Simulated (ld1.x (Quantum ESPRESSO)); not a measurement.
## phosphorus (P): ultrasoft pseudisation with LDA (PZ), non-relativistic reference atom.

```
Element                 : phosphorus
Generator               : ld1.x (Quantum ESPRESSO) 7.5
Type                    : ultrasoft
Functional              : LDA (PZ)
Relativity              : non-relativistic
Frozen core             : [He]
Valence charge          : 13
Reference configuration : 2s2 2p6 3s2 3p3
Partial waves           : 2s (bound): rcut 0.95, rcutus 1.00 bohr; 3s (bound): rcut 0.95, rcutus 1.00 bohr; 2p (bound): rcut 0.70, rcutus 0.75 bohr; 3p (bound): rcut 0.70, rcutus 0.75 bohr; 3d channel at 0.3 Ry: rcut 0.60, rcutus 0.70 bohr
Local potential         : all-electron potential smoothed inside 0.70 bohr (lloc = -1)
Core correction         : Bessel-smoothed model core, default radius (core density twice the valence density)
Augmentation charge     : PSQ, radius 0.55 bohr
```

Calculated quality:

| Item | Value |
| --- | --- |
| Largest excitation error | -5.5 meV (all-electron minus pseudo) for 2s2 2p6 3s1 3p0, out of 7 test configurations |
| Lowest eigenvalue of the overlap operator | -0.08 (s channel); it is negative, so in a basis up to 400 Ry S is not positive definite and the file is unfit for use |
| Density cutoff estimated by the generator | 1256 Ry |

The ghost test of this file was not conclusive. Its overlap operator is not positive definite in a basis up to 400 Ry (lowest eigenvalue s -0.08), so the file is unfit for use: the generalised eigenproblem breaks down once the basis is large enough, and its test numbers describe a broken file.

Generation and tests took about 3.3 s on one core of a shared server CPU.
